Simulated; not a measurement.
Results of a calculation; reference values are marked as such.
All-electron atom: the astatine ion At26+ in [Kr] 4d10 4f13.

Level of theory: Dirac Kohn-Sham, relativistic LDA (MacDonald-Vosko exchange, VWN5 correlation), spin-unpolarised, spherical densities, finite nucleus; open shells fill j = l - 1/2 first; Fermi nuclear charge, rms radius 5.5391 fm (a radial shooting solver on a logarithmic mesh with Libxc functionals).

Energy parts (eV):
part                       energy
total                  -613954.60
kinetic                 721556.14
electron-nucleus      -1517023.71
Hartree                 190359.29
exchange-correlation     -8846.33

Orbitals (lengths in bohr, moments of r in powers of bohr):
orbital  occ.  eigenvalue (eV)      <r>
1s1/2       2        -95696.79  0.01537
2s1/2       2        -17945.42  0.06385
2p1/2       2        -17307.63  0.05217
2p3/2       4        -14743.33  0.06140
3s1/2       2        -4911.877   0.1657
3p1/2       2        -4619.404   0.1562
3p3/2       4        -4038.874   0.1729
3d3/2       4        -3558.030   0.1497
3d5/2       6        -3434.889   0.1547
4s1/2       2        -1672.934   0.3604
4p1/2       2        -1543.272   0.3595
4p3/2       4        -1393.495   0.3922
4d3/2       4        -1181.320   0.3899
4d5/2       6        -1152.520   0.3997
4f5/2       6        -874.5095   0.3889
4f7/2       7        -867.1970   0.3934

The highest occupied level is 4f7/2 at -867.20 eV. The electron density at the nucleus is 3.44e+06 e/bohr^3. The density falls to 0.001 e/bohr^3 at r = 1.27 bohr. For comparison, the ionisation energy in NIST's Atomic Spectra Database is 860 eV (theoretical). In exact Kohn-Sham theory the highest level is minus the ionisation energy, but local and semilocal functionals leave it too shallow, through self-interaction and a potential that decays too fast; potentials with the right tail come closer.

Beside tabulated values, note that spin-unpolarised runs miss the spin-polarisation part of the exchange energy of open shells.

Timing: the calculation behind this took 0.08 s of wall time on one thread (processor not recorded).
